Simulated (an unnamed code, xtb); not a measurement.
**C4H2N2O: 7 structures ranked**

7 gas-phase structures of C4H2N2O, from a drawn sample of its isomers (lower ones may exist). Each was relaxed with GFN2-xTB:

A. `N#Cc1ncco1`, a singlet
B. `N#Cc1ccon1`, a singlet
C. `N#Cc1cnco1`, a singlet
D. `C#Cc1nnco1`, a singlet
E. `N#Cc1ccno1`, a singlet
F. `N#Cc1cnoc1`, a singlet
G. `N#Cc1cocn1`, a singlet

Question: Which do you expect lowest at r2SCAN-D4/def2-SVP, and how would the others follow?

Answer: Calculated order at r2SCAN-D4/def2-SVP: G (0.0), C (0.3), A (2.8), F (23.8), E (26.3), B (26.3), D (46.6) kcal/mol. Less than 1 kcal/mol parts G and C; E and B, so the order within those pairs means little.

Energies above the lowest of each column, in kcal/mol; the last columns are at PBE-D3(BJ)/def2-SVP geometries and were run for some of them only (a dash: not run or not comparable):

```
structure  GFN2-xTB  HF/STO-3G  r2SCAN-D4/def2-SVP  PBE-D3(BJ)/def2-SVP  CCSD(T)/def2-SVP + ΔMP2/def2-TZVPP
        G       0.0        0.0                 0.0                  0.0                                 0.0
        C       0.0        1.7                 0.3                  0.1                                 1.1
        A       2.0        2.9                 2.8                  2.5                                 3.7
        F      26.0       12.5                23.8                    –                                   –
        E      28.0       15.0                26.3                    –                                   –
        B      27.8       14.4                26.3                    –                                   –
        D      26.7       49.9                46.6                    –                                   –
```

Every level run on G puts it lowest or level with the lowest. Frequencies (PBE-D3(BJ)/def2-SVP) were run for A, C, G alone. ΔMP2 is the change of the MP2 energy from the smaller to the larger basis.

Over these structures GFN2-xTB departs from r2SCAN-D4/def2-SVP by 5.0 kcal/mol on average once a common shift is removed. The r2SCAN-D4/def2-SVP energy: about 1.5 s on a shared host (unnamed code).

Hardware used for the timed runs behind this: 2 threads of Intel Xeon at 2.7 GHz. The machines were shared, and the unnamed code was a development build.
